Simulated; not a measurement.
Values are calculated unless marked as measured or tabulated.
Trend from Tl+ to U+: ionisation energy by Delta-SCF between NIST ground configurations, and size. Code: a radial shooting solver on a logarithmic mesh with Libxc functionals. Model: scalar-relativistic Kohn-Sham, r2SCAN, spin-unpolarised, spherical densities, finite nucleus; meta-GGA in the generalised Kohn-Sham scheme; Fermi nuclear charge, rms radius of each element as measured or else 0.836 A^(1/3) + 0.57 fm.

species  configuration  configuration of the ion  IE (eV)  NIST (eV)       kind  outermost  <r> outermost (bohr)  r at 0.001 e/bohr^3 (bohr)
Tl+               [Hg]        [Xe] 4f14 5d10 6s1   20.831     20.428       exp.         6s                  2.37                        3.94
Pb+           [Hg] 6p1                      [Hg]   13.195     15.032       exp.         6p                  2.98                        4.22
Bi+           [Hg] 6p2                  [Hg] 6p1   15.230     16.703       exp.         6p                  2.78                        4.33
Po+           [Hg] 6p3                  [Hg] 6p2   17.118         19  semi-emp.         6p                  2.61                        4.35
At+           [Hg] 6p4                  [Hg] 6p3   18.927      17.88  semi-emp.         6p                  2.46                        4.31
Rn+           [Hg] 6p5                  [Hg] 6p4   20.693       19.0     theory         6p                  2.34                        4.25
Fr+               [Rn]                  [Hg] 6p5   22.435         22  semi-emp.         6p                  2.23                        4.19
Ra+           [Rn] 7s1                      [Rn]    9.568     10.147       exp.         7s                  4.41                        4.80
Ac+           [Rn] 7s2                  [Rn] 7s1   11.818      11.75  semi-emp.         7s                  3.98                        5.19
Th+       [Rn] 6d1 7s2              [Rn] 5f1 6d1   11.920       12.1       exp.         7s                  3.75                        5.13
Pa+       [Rn] 5f2 7s2              [Rn] 5f2 6d1   12.717       11.9  semi-emp.         7s                  3.81                        5.07
U+        [Rn] 5f3 7s2                  [Rn] 5f4   11.785       11.6       exp.         7s                  3.74                        5.02

Reference values: NIST Atomic Spectra Database (exp. = measured, semi-emp. = semi-empirical, theory = theoretical value adopted there). Spin polarisation and multiplet splitting are left out, so open shells lie too high by an amount that depends on their filling. Spin-orbit splitting is averaged out at the scalar-relativistic level.

Beside tabulated values, note that spin-unpolarised runs miss the spin-polarisation part of the exchange energy of open shells, and scalar-relativistic runs lack spin-orbit coupling.

Timing: 24 timed runs behind this took 0.12 to 0.16 s of wall time each (median 0.14 s), on one thread (processor not recorded).
